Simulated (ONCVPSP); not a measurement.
## silver: ONCV pseudisation with PBEsol, fully relativistic reference atom.

The input file (ONCVPSP 4.0.1):

```
# ATOM AND REFERENCE CONFIGURATION
# atsym  z   nc   nv     iexc    psfile
  Ag 47.00    6    3  -116133      upf
#
#   n    l    f
    1    0    2.00
    2    0    2.00
    2    1    6.00
    3    0    2.00
    3    1    6.00
    3    2   10.00
    4    0    2.00
    4    1    6.00
    4    2    9.00
#
# PSEUDOPOTENTIAL AND OPTIMIZATION
# lmax
    2
#
#   l,   rc,      ep,       ncon, nbas, qcut
    0    1.10    0.00    4    7   12.30
    1    1.40    0.00    4    7   12.30
    2    1.20    0.00    4    9    7.10
#
# LOCAL POTENTIAL
# lloc, lpopt,  rc(5),   dvloc0
    4    5    0.85    0.00
#
# VANDERBILT-KLEINMAN-BYLANDER PROJECTORs
# l, nproj, debl
    0    1    1.90
    1    2    2.30
    2    1    3.70
#
# MODEL CORE CHARGE
# icmod, fcfact, rcfact
    3    2.50    1.65
#
# LOG DERIVATIVE ANALYSIS
# epsh1, epsh2, depsh
   -6.00    5.00    0.04
#
# OUTPUT GRID
# rlmax, drl
    6.00    0.01
#
# TEST CONFIGURATIONS
# ncnf
    4
# nvcnf
#   n    l    f
    4
    4    0    2.00
    4    1    6.00
    4    2   10.00
    5    0    1.00
#
    3
    4    0    2.00
    4    1    6.00
    4    2   10.00
#
    3
    4    0    2.00
    4    1    6.00
    4    2    8.00
#
    4
    4    0    2.00
    4    1    6.00
    4    2    9.00
    5    0    2.00
#
```

Command:

```bash
oncvpspr.x < Ag.dat > Ag.out
```

Output (shortened: citation, most of the input echo, consistency checks and plot data are left out):

```
ONCVPSP  (Optimized Norm-Conservinng Vanderbilt PSeudopotential)
relativistic version 4.0.1

#   n    l    f        energy (Ha)
    1    0    2.00    -9.3064700D+02
    2    0    2.00    -1.3771083D+02
    2    1    6.00    -1.2161376D+02    -1.2805140D+02
    3    0    2.00    -2.5920503D+01
    3    1    6.00    -2.0942124D+01    -2.2078349D+01
    3    2   10.00    -1.3905800D+01    -1.4134708D+01
    4    0    2.00    -4.3154996D+00
    4    1    6.00    -2.9130990D+00    -3.1025555D+00
    4    2    9.00    -1.0523193D+00    -1.0750690D+00

Reference configufation results
  iterations    21
  all-electron total energy (Ha)   -5.31361064D+03

Begin loop to  construct optimized pseudo wave functions
and semi-local pseudopoentials for all angular momenta

Calculating optimized projector #   1

 for l=   0

    Fraction of norm inside rc  0.758841
    Optimizing pswf for qcut=  12.31 a_B^-1,  ecut=  75.82 Ha
    Residual kinetic energy error=  2.40D-07 Ha
 ERROR pspot:  first pseudo wave function has node,          program will stop
 ERROR pspot: try changing psp parameters for this l
```

The run stopped because the optimised pseudo-wave of the first projector has a node, so the radial equation cannot be inverted for a potential.

The run took about 0.18 s on one core of a shared server CPU.
